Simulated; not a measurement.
Computed with an electronic-structure code on PBE0-D4/def2-TZVP structures; ΔE is electronic, products minus reactants. CCSD(T)/CBS is the MP2 limit (def2-TZVPP, def2-QZVPP) plus CCSD(T) − MP2 in def2-TZVPP, frozen cores. This one scheme is used for every species. Functionals use def2-TZVPP. B3LYP here is the variant with VWN-RPA as its local correlation; programs differ in this. For Br outer-core shells are correlated without core-valence functions, which leaves a few kJ/mol of doubt a bond. Scalar relativity is left out up to krypton. One conformer a species, not always the lowest.

`O=CO[SiH](F)Br` + CH₃NH₂ → `CN[SiH](F)Br` + `O=CO`  (ligand exchange at the Si–O bond)

```
             level  ΔE (kJ/mol)
            PBE-D4          5.1
         r2SCAN-D4         12.0
           PBE0-D4          6.7
               PBE          5.7
             B3LYP         12.0
SCS-MP2/def2-TZVPP         15.3
     HF/def2-QZVPP         21.1
    CCSD/CBS(def2)         14.7
```

Q: What does CCSD(T)/CBS give? (Best estimate.)

A: Computed: +14.2 kJ/mol. The listed levels differ from it by -9.1, -2.2, -7.5, -8.5, -2.2, 1.1, 6.9, 0.5 kJ/mol.

Largest T1 diagnostic among the species: 0.016.

In def2-TZVPP, CCSD(T) changes the Hartree–Fock value by −5.1 kJ/mol (the triples alone add −0.5 kJ/mol) and MP2 changes it by −7.3 kJ/mol.

CCSD(T)/CBS has its own doubt, a few kJ/mol and more with outer-core shells, so smaller differences from it don't rank the levels.

Wall times of runs on species here (5 to 10 atoms): PBE-D4/def2-TZVPP single point (4 runs), 1.1 to 3.1 s each on 2 to 4 threads; r2SCAN-D4/def2-TZVPP single point (4 runs), 2.1 to 6 s each on 2 to 4 threads; PBE0-D4/def2-TZVP vibrational analysis (2 runs), 25 to 51 s each on 2 threads; CCSD(T)/def2-QZVPP single point, 8 min on 2 threads. They ran on AMD EPYC or Arm Neoverse V1 (where recorded). Some hosts were shared, so the times are rough. The program was a development build.
